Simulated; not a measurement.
Bonds to the group Y in drum (HSn)5(YSn)O6(HCO2)6. Isolated molecules, 0 K electronic values unless said otherwise. Each species was relaxed from one start; no search for lower structures was made at this level. In the def2 sets, heavy atoms carry core potentials. Strings in code marks are SMILES.

The HOMO–LUMO gap from two functionals at the same geometries (PBE-D3(BJ)/def2-SVP), both: PBE-D3(BJ)/def2-SVP and PBE0-D3(BJ)/def2-SVP.

```tsv
species	PBE-D3(BJ)/def2-SVP (eV)
Y = methyl	4.15
Y = n-butyl (drum (HSn)5(n-butylSn)O6(HCO2)6)	4.00
Y = tert-butyl (drum (HSn)5(tert-butylSn)O6(HCO2)6)	3.71
Y = allyl	3.46
```

### Question
What does PBE0-D3(BJ)/def2-SVP give for each?

### Answer

- Y = methyl: 6.36
- Y = n-butyl (drum (HSn)5(n-butylSn)O6(HCO2)6): 6.07
- Y = tert-butyl (drum (HSn)5(tert-butylSn)O6(HCO2)6): 5.68
- Y = allyl: 5.32
Over these rows, drawn at random from the members with no instability flagged (it was tested for open shells, ions and some series alone), PBE minus PBE0-D3(BJ): mean -2.03 eV, from -2.21 eV to -1.85 eV.
